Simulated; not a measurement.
Values are calculated unless marked as measured or tabulated.
Coulomb parameter of the 5f shell of neutral neptunium in the model configuration [Rn] 5f2 6d1 7s2 7p2, as a second difference U = [E(n + 0.5) + E(n - 0.5) - 2 E(n)] / (0.5)^2 with all orbitals relaxed. "Bare": the charge of the atom changes with n. "Screened": the 7p shell takes up the change at fixed total charge, which measures U(5f,5f) + U(7p,7p) - 2 U(5f,7p). Level of theory: scalar-relativistic Kohn-Sham, PBEsol, spin-unpolarised, spherical densities, point nucleus (a radial shooting solver on a logarithmic mesh with Libxc functionals).

| case | configuration | E - E(n) (eV) |
|---|---|---|
| start | [Rn] 5f2 6d1 7s2 7p2 | 0.000 |
| bare +0.5 | [Rn] 5f2.5 6d1 7s2 7p2 | -6.906 |
| bare -0.5 | [Rn] 5f1.5 6d1 7s2 7p2 | 9.774 |
| screened +0.5 | [Rn] 5f2.5 6d1 7s2 7p1.5 | -6.140 |
| screened -0.5 | [Rn] 5f1.5 6d1 7s2 7p2.5 | 7.582 |

U(bare) = 11.473 eV, U(screened by 7p) = 5.768 eV, against the Slater integral F0(5f,5f) = 19.726 eV with frozen orbitals. The step up makes a negative ion, whose loosely bound charge lowers the bare value.

Time and hardware: 5 timed runs behind this took 0.26 to 0.29 s of wall time each (median 0.27 s), on one thread of Arm Neoverse N1. The hosts were shared with other jobs, which can slow a run.
